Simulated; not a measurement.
The numbers below are computed, except where a source is named.
Co V, 23 electrons, occupied as [Ne] 3s1.5 3p6 3d5 4p0.5 (fractional occupations, a model configuration).

Code: a radial shooting solver on a logarithmic mesh with Libxc functionals. Model: scalar-relativistic Kohn-Sham, exchange-only r2SCAN, spin-unpolarised, spherical densities, finite nucleus; meta-GGA in the generalised Kohn-Sham scheme; Fermi nuclear charge, rms radius 3.7875 fm.

Energy parts (eV):
total: -37702.233
kinetic: 38220.173
electron-nucleus: -88847.978
Hartree: 14453.729
exchange: -1528.157

Orbitals (lengths in bohr, moments of r in powers of bohr; <r^-3> diverges for s and p1/2):
\begin{tabular}{lrrrr}
orbital & occ. & eigenvalue (eV) & <r^2> & <r^-3> \\ \hline
1s & 2 & -7689.951 & 0.004249 & - \\
2s & 2 & -979.3397 & 0.07669 & - \\
2p & 6 & -847.0624 & 0.06204 & 550.0 \\
3s & 1.5 & -171.4095 & 0.6547 & - \\
3p & 6 & -132.2380 & 0.7189 & 73.82 \\
3d & 5 & -70.0027 & 0.9052 & 7.649 \\
4p & 0.5 & -36.5504 & 5.810 & 9.643 \\
\end{tabular}

The highest occupied level is 4p at -36.550 eV. The density falls to 0.001 e/bohr^3 at r = 3.12 bohr. The electron density at the nucleus is 1.731e+04 e/bohr^3 (large components only).

The calculation behind this needed 0.06 s on one thread (processor not recorded).
